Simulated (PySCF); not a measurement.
triplet methylene (CH₂), triplet, geometry from GFN2-xTB; CCSD/def2-SVP (PySCF).

This input is right and runs as meant.

The PySCF input:
```python
from pyscf import gto, scf, cc

mol = gto.Mole()
mol.atom = '''
C 
H  1 1.061981
H  1 1.061981 2 135.011245
'''
mol.basis = 'def2-svp'
mol.charge = 0
mol.spin = 2
mol.verbose = 4
mol.build()

mf = scf.UHF(mol)
mf.kernel()

mycc = cc.CCSD(mf)
mycc.kernel()
print('E(CCSD) = %.10f' % mycc.e_tot)
mf.analyze()
```

It converges to -39.00729 Eh.

Edit:
```diff
 mf = scf.UHF(mol)
-mf.kernel()
```

Task: What happens when this is run?

Result: The SCF wasn't run ahead of the correlated step. The program accepts it and gives the same energy as the correct input, -39.00729 Eh, so here the slip does no harm.

Edit:
```diff
-mf = scf.UHF(mol)
+mf = scf.RHF(mol)
 mf.kernel()
```

Task: What happens when this is run?

Result: A restricted method was typed for an open shell. The run ends without an error and gives nearly the same energy, 43.6 µEh from the correct input's -39.00729 Eh.

Edit:
```diff
 mol.basis = 'def2-svp'
-mol.charge = 0
+mol.charge = 1
 mol.spin = 2
```

Task: Predict the outcome of the edited job.

Result: The charge was typed as 1. The program stops before any SCF cycle: `RuntimeError: Electron number 7 and spin 2 are not consistent`.

Edit:
```diff
 mol.spin = 2
+mol.max_memory = 4
 mol.build()
```

Task: What happens when this is run?

Result: max_memory was typed in GB, but PySCF reads MB. The program accepts it and gives the same energy as the correct input, -39.00729 Eh, so here the slip does no harm.
